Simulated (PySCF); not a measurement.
All values below come from PBE-D3(BJ)/def2-TZVP // B3LYP-D3(BJ)/def2-SVP run with PySCF. Isolated molecules, 0 K electronic values unless said otherwise. One relaxed conformer stands for a flexible species; it need not be the lowest. 

Reference species: [In(Cl)3(NH3)] (neutral, multiplicity 1).

```json
{
 "LUMO": "-2.88 eV",
 "HOMO–LUMO gap": "4.39 eV"
}
```

Changed species: [In(Cl)3(pyridine)] (adduct with pyridine; the reference has adduct with NH3).

Task: What does the change do to the LUMO and HOMO–LUMO gap?

Result: the LUMO falls by 0.50 eV, to -3.38 eV; the HOMO–LUMO gap drops by 0.75 eV, to 3.64 eV.
